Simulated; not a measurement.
A set of 12 reactions (substitution), with CCSD(T)/CBS values in kJ/mol:

| reaction | ΔE |
| --- | --- |
| `BC([SiH3])C#C` + HCl → `BC([SiH3])Cl` + `C#C` | 54.4 |
| `[CH3][GaH][CH3]` + `[OH][GeH2][OH]` → `C[O][GeH2][OH]` + `[CH3][GaH2]` | 96.1 |
| `CCCSCC` + `OC(F)(F)F` → `CCOC(F)(F)F` + `CCCS` | 28.3 |
| `C=C[CH2][GeH2][F]` + HCl → `[F][GeH2][CH2]Cl` + `C=C` | 50.7 |
| `C#CCC` + `CC(O)F` → `C#COC(C)F` + `CC` | 89.9 |
| `[CH3][AlH][CH2]F` + `C[Si](O)(O)Br` → `CO[Si](C)(O)Br` + `F[CH2][AlH2]` | 99.8 |
| `CCCSC` + `[OH][SnH]([Cl])[Cl]` → `C[O][SnH]([Cl])[Cl]` + `CCCS` | 50.9 |
| `C[CH](C)[MgH]` + `[OH][Sn][OH]` → `CC(C)[O][Sn][OH]` + `[MgH2]` | 33.6 |
| `O=C(Cl)C(F)(F)F` + CH₃OH → `COC(=O)C(F)(F)F` + HCl | -68.2 |
| `CCCCCCC` + `CC[NH][AlH2]` → `CC[N](C)[AlH2]` + `CCCCCC` | 37.9 |
| `C=NC(=C)F` + HI → `C=C(F)I` + `C=N` | 39.2 |
| `BCCl` + HCl → `ClCCl` + BH₃ | 80.2 |

Computed with an electronic-structure code on PBE0-D4/def2-TZVP structures; ΔE is electronic, products minus reactants. CCSD(T)/CBS adds triple-zeta CCSD(T) − MP2 to the extrapolated MP2 energy (def2 sets, frozen cores). This one scheme is used for every species. DFT in def2-TZVPP. B3LYP here is the variant with VWN-RPA as its local correlation; programs differ in this. Elements past krypton have def2 core potentials. For Br, Ga, Ge, I, Mg, Sn outer-core shells are correlated without core-valence functions, which leaves a few kJ/mol of doubt a bond. Scalar relativity is left out up to krypton. One conformer a species, not always the lowest.

Problem. Give the mean, mean absolute and largest difference (level minus CCSD(T)/CBS, kJ/mol) for: PBE0-D4, ωB97M-V, B2PLYP, PBE, r2SCAN, PBE0, B3LYP, HF/def2-TZVPP, SCS-MP2/def2-TZVPP, CCSD/def2-TZVPP, CCSD(T)/def2-TZVPP, SCS-MP2/def2-QZVPP, HF/CBS(def2), MP2/CBS(def2). (Estimate.)

Solution. The calculation gave: 
```csv
level,mean,mean absolute,largest
PBE0-D4,-0.1,4.5,11.2
ωB97M-V,-2.4,3.4,-8.4
B2PLYP,-1.7,3.4,-7.4
PBE,0.2,4.6,-14.0
r2SCAN,-0.4,4.5,12.7
PBE0,0.8,4.0,11.6
B3LYP,-2.7,5.9,-11.5
HF/def2-TZVPP,-7.6,13.0,-22.6
SCS-MP2/def2-TZVPP,-1.5,2.2,-4.9
CCSD/def2-TZVPP,-1.7,3.9,-6.7
CCSD(T)/def2-TZVPP,-1.5,3.3,-4.6
SCS-MP2/def2-QZVPP,-0.6,1.8,-4.7
HF/CBS(def2),-7.7,12.9,-23.4
MP2/CBS(def2),4.0,5.1,9.0
```

The largest T1 diagnostic in the set is 0.018, for `[OH][Sn][OH]` (customary mark 0.02).

CCSD(T)/CBS is a level of theory with its own doubt, and the functionals carry their triple-zeta basis error, so these figures describe this set and don't rank the functionals.

Wall times of runs on species here (2 to 23 atoms): PBE0-D4/def2-TZVPP single point (44 runs), 0.2 to 13 s each on 2 to 4 threads, plus one NVIDIA H100 GPU for 7 of the runs; wB97M-V/def2-TZVPP single point (44 runs), 0.8 to 28 s each on 2 to 4 threads, plus one NVIDIA H100 GPU for 7 of the runs; CCSD(T)/def2-TZVPP single point (44 runs), 0.25 s to 10 min each on 2 to 4 threads, plus one NVIDIA H100 GPU for 10 of the runs; PBE0-D4/def2-TZVP vibrational analysis (34 runs), 1.5 s to 5.2 min each on 2 to 4 threads, plus one NVIDIA H100 GPU for 4 of the runs. They ran on various AMD EPYC, Arm Neoverse and Intel Xeon processors (where recorded). Some hosts and some GPUs were shared with other jobs. The program was a development build.
